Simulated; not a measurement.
Relaxation of the cluster SiC4 with RKS r2SCAN-D4/def2-SVP.

```sh
$ dft run in.yaml --threads 4 --pin off --events-out ev --progress --plain --max-ram 4787MiB
```

```yaml
crystal:
  periodic: [false, false, false]
  atoms:
    - {symbol: Si, position_ang: [-1.131530, -1.121080, 0.199400]}
    - {symbol: C, position_ang: [-1.165040, 0.748040, -0.107040]}
    - {symbol: C, position_ang: [0.117120, 0.769800, -0.009220]}
    - {symbol: C, position_ang: [1.477780, 0.314770, 0.109270]}
    - {symbol: C, position_ang: [0.701670, -0.711540, -0.192410]}
basis:
  gaussian: {orbitals: def2-SVP}
hamiltonian: {xc: r2scan, dispersion: d4}
scf: {lower_state_search: "off"}
output: {orbitals: {seedname: orbitals}}
relax: {f_tol: 0.02, max_steps: 100}
```

It took 4.1 s on 4 threads of Intel Xeon 6975P-C on a shared host.

Positions (Å) and forces (eV/Å) at steps 1, 2, 3, 4, 5, 6, 7, 8, 10, 11 of 11:

```xyz
5
step=1 energy=-12007.8117 eV
Si   -1.132   -1.121    0.199   -0.860    0.452    0.422
C    -1.165    0.748   -0.107   -0.816    0.070   -0.298
C     0.117    0.770   -0.009   -0.393   -0.457    0.342
C     1.478    0.315    0.109    0.282   -0.565    0.029
C     0.702   -0.712   -0.192    1.788    0.499   -0.495
5
step=2 energy=-12007.9326 eV
Si   -1.132   -1.101    0.238   -0.342    0.489    0.250
C    -1.180    0.747   -0.141   -0.174    0.090   -0.076
C     0.106    0.755    0.017   -0.404   -0.424    0.162
C     1.481    0.302    0.138   -0.108    0.003    0.109
C     0.724   -0.703   -0.251    1.028   -0.157   -0.445
5
step=3 energy=-12008.0319 eV
Si   -1.103   -1.031    0.325    0.073   -0.144   -0.053
C    -1.209    0.749   -0.211    0.584    0.250    0.374
C     0.071    0.709    0.066    0.022    0.044   -0.317
C     1.461    0.275    0.216   -1.285   -0.212   -0.287
C     0.780   -0.703   -0.396    0.606    0.063    0.283
5
step=4 energy=-12008.0705 eV
Si   -1.106   -1.038    0.314    0.079    0.136   -0.052
C    -1.207    0.760   -0.190    0.214    0.058    0.201
C     0.073    0.714    0.047   -0.009   -0.069   -0.116
C     1.445    0.280    0.210   -0.659   -0.081   -0.121
C     0.795   -0.716   -0.381    0.374   -0.044    0.088
5
step=5 energy=-12008.0952 eV
Si   -1.097   -1.021    0.312   -0.032    0.029    0.017
C    -1.216    0.775   -0.170    0.044   -0.007    0.014
C     0.066    0.707    0.029   -0.136    0.058    0.001
C     1.412    0.279    0.219   -0.009   -0.078   -0.023
C     0.834   -0.740   -0.390    0.134   -0.001   -0.010
5
step=6 energy=-12008.0966 eV
Si   -1.095   -1.015    0.316   -0.020    0.014   -0.007
C    -1.218    0.778   -0.169   -0.076   -0.027   -0.009
C     0.061    0.705    0.027    0.053    0.060    0.033
C     1.405    0.276    0.223    0.005   -0.021   -0.020
C     0.847   -0.745   -0.398    0.039   -0.026    0.002
5
step=7 energy=-12008.0968 eV
Si   -1.097   -1.013    0.314   -0.027   -0.011    0.014
C    -1.221    0.779   -0.166    0.071   -0.026   -0.005
C     0.060    0.706    0.027   -0.033    0.029    0.009
C     1.405    0.277    0.221   -0.024   -0.016   -0.013
C     0.853   -0.749   -0.397    0.012    0.024   -0.005
5
step=8 energy=-12008.0967 eV rejected
Si   -1.092   -1.012    0.317   -0.040   -0.060    0.019
C    -1.220    0.777   -0.170   -0.073    0.041   -0.015
C     0.059    0.710    0.031    0.117   -0.009    0.002
C     1.402    0.273    0.224   -0.031    0.000   -0.013
C     0.850   -0.749   -0.401    0.027    0.027    0.006
5
step=10 energy=-12008.0970 eV rejected
Si   -1.100   -1.014    0.314   -0.007    0.016    0.007
C    -1.219    0.777   -0.167   -0.004   -0.018   -0.003
C     0.061    0.709    0.030    0.001   -0.010   -0.004
C     1.404    0.278    0.220   -0.002   -0.033   -0.005
C     0.854   -0.750   -0.396    0.012    0.045    0.005
5
step=11 energy=-12008.0971 eV
Si   -1.099   -1.013    0.315   -0.006   -0.005    0.002
C    -1.219    0.776   -0.168    0.002    0.003    0.000
C     0.061    0.708    0.030    0.000   -0.002   -0.001
C     1.404    0.277    0.221    0.002    0.006    0.002
C     0.853   -0.748   -0.398    0.002   -0.002   -0.003
```

The restricted singlet is unstable towards broken spin symmetry in Hartree–Fock (as tested in another run); at r2SCAN-D4/def2-SVP this wasn't settled. Another isomer (singlet) lies 1.31 eV lower at PBE0-D4/def2-TZVP; other spin states weren't run for this one.
